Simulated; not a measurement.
Consider the formal exchange of groups at a Te–C bond: `ClC[TeH]` + `C[SiH2]O` → `O[SiH2]C[TeH]` + `CCl`.

Computed with an electronic-structure code on PBE0-D4/def2-TZVP structures; ΔE is electronic, products minus reactants. CCSD(T)/CBS adds triple-zeta CCSD(T) − MP2 to the extrapolated MP2 energy (def2 sets, frozen cores). This one scheme is used for every species. DFT in def2-TZVPP. def2 core potentials past Kr. For Te outer-core shells are correlated without core-valence functions, which leaves a few kJ/mol of doubt a bond. Each species was taken in one conformer, which may not be the lowest.

`ClC[TeH]`:

```xyz
6

Cl    1.291   -1.506    0.774
C     0.482   -0.032    0.234
Te   -1.420   -0.555   -0.632
H     0.330    0.611    1.096
H     1.107    0.449   -0.511
H    -1.790    1.031   -0.961
```

`C[SiH2]O`:

Z-matrix (Å, degrees):
```
C
Si 1 1.863
H 1 1.093 2 111.0
H 1 1.094 2 110.2 3 119.8
H 1 1.093 2 111.5 3 -120.7
O 2 1.652 1 112.6 3 57.7
H 2 1.492 1 108.9 3 -179.5
H 2 1.483 1 110.6 3 -59.4
H 6 0.957 2 117.7 1 68.6
```

`O[SiH2]C[TeH]`:

Cartesian coordinates in Å:
```
O 0.000 -1.795 0.796
Si -0.839 -0.419 0.470
C 0.329 1.023 0.243
Te 1.775 0.551 -1.281
H 0.742 -1.964 0.207
H -1.736 -0.212 1.634
H -1.651 -0.534 -0.774
H 0.926 1.188 1.143
H -0.161 1.960 -0.023
H 0.616 0.202 -2.415
```

`CCl`:

Z-matrix (Å, degrees):
```
C
Cl 1 1.773
H 1 1.088 2 108.6
H 1 1.087 2 108.7 3 -120.0
H 1 1.088 2 108.7 3 120.0
```

| level | ΔE (kJ/mol) |
| --- | --- |
| B2PLYP | -17.6 |
| HF/def2-QZVPP | -17.4 |

Task: What does CCSD(T)/CBS give? (Estimate.)

Result: the program gave: -22.3 kJ/mol. The listed levels differ from it by 4.7, 4.9 kJ/mol.

Largest T1 diagnostic among the species: 0.011.

In def2-TZVPP, CCSD(T) changes the Hartree–Fock value by −4.8 kJ/mol (the triples alone add −1.1 kJ/mol) and MP2 changes it by −4.8 kJ/mol. The D4 term adds −5.2 kJ/mol with B3LYP and −2.9 kJ/mol with PBE0; it sums over pairs of atoms, weighted by their polarisabilities, and B3LYP, whose exchange is more repulsive, gets the larger term.

B3LYP here is the variant with VWN-RPA as its local correlation; programs differ in this.

CCSD(T)/CBS has its own doubt, a few kJ/mol and more with outer-core shells, so smaller differences from it don't rank the levels.

Wall-clock times of runs on species here (5 to 10 atoms): PBE0-D4/def2-TZVPP single point (4 runs), 1.3 to 2.6 s each on 2 to 4 threads; MP2/def2-QZVPP single point (2 runs), 12 to 15 s each on 2 to 4 threads; CCSD(T)/def2-QZVPP single point (2 runs), 12 to 28 s each on 2 threads, plus one NVIDIA H100 GPU for one of the runs; PBE0-D4/def2-TZVP relaxation (4 runs), 6.5 to 77 s each on 2 to 4 threads; CCSD(T)/def2-TZVPP single point (4 runs), 3 s to 2.3 min each on 2 to 4 threads; PBE0-D4/def2-TZVP vibrational analysis (3 runs), 16 s to 2.1 min each on 2 threads. They ran on Arm Neoverse V1 or Arm Neoverse V2 (where recorded). Some hosts and some GPUs were shared, and the program was a development build.
